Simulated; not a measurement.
`[SiH3]C[SiH2][SbH2]` + `C#CN` → `N[SiH2][SbH2]` + `C#CC[SiH3]`  (formal exchange of groups at the Si–C bond)

Isolated molecules relaxed with PBE0-D4/def2-TZVP; ΔE leaves out vibrations. CCSD(T)/CBS is the MP2 limit (def2-TZVPP, def2-QZVPP) plus CCSD(T) − MP2 in def2-TZVPP, frozen cores. This one scheme is used for every species. Functionals use def2-TZVPP. B3LYP here is the variant with VWN-RPA as its local correlation; programs differ in this. HSE06 is defined as in plane-wave codes. def2 core potentials past Kr. For Sb outer-core shells are correlated without core-valence functions, which leaves a few kJ/mol of doubt a bond. One conformer a species, not always the lowest.

(1) Is it downhill or uphill in electronic energy at CCSD(T)/CBS, and by how much? (Estimate.)

(2) What do these levels give: PBE-D4, revPBE-D4, B3LYP-D4, B2PLYP, r2SCAN0, HSE06, BHLYP, CAM-B3LYP, RPA@PBE/def2-TZVPP, CCSD(T)/def2-SVP, CCSD(T)/def2-TZVPP, SCS-MP2/def2-QZVPP? (Best estimate.)

Largest T1 diagnostic among the species: 0.013.

Results:

(1) Computed: Downhill: ΔE = -71.6 kJ/mol.

(2) The program gave: PBE-D4 -54.9, revPBE-D4 -55.2, B3LYP-D4 -65.2, B2PLYP -73.4, r2SCAN0 -65.4, HSE06 -61.6, BHLYP -75.7, CAM-B3LYP -72.9, RPA@PBE/def2-TZVPP -69.0, CCSD(T)/def2-SVP -58.0, CCSD(T)/def2-TZVPP -70.1, SCS-MP2/def2-QZVPP -77.4 kJ/mol.

At CCSD(T), def2-SVP lies +13.5 kJ/mol from the extrapolated value and def2-TZVPP +1.5 kJ/mol. In def2-TZVPP, CCSD(T) changes the Hartree–Fock value by +12.1 kJ/mol (the triples alone add +2.3 kJ/mol) and MP2 changes it by +9.2 kJ/mol. Leaving LDA and LC-ωPBE aside and taking each functional with its dispersion term where it has one, the values spread over 18.5 kJ/mol, from B2PLYP to PBE-D4. LDA lies +7.2 kJ/mol from PBE without D4.

Wall-clock times of runs on species here (6 to 13 atoms): revPBE-D4/def2-TZVPP single point (4 runs), 0.5 to 3.7 s each on 2 to 4 threads; LC-wPBE/def2-TZVPP single point (3 runs), 2.1 to 4.2 s each on 2 to 4 threads; PBE0-D4/def2-TZVP relaxation (4 runs), 4.1 to 61 s each on 2 to 4 threads; CCSD(T)/def2-QZVPP single point, 2.9 min on 2 threads. They ran on AMD EPYC 9R14 or Arm Neoverse V1 (where recorded). Some hosts were shared, and the program was a development build.
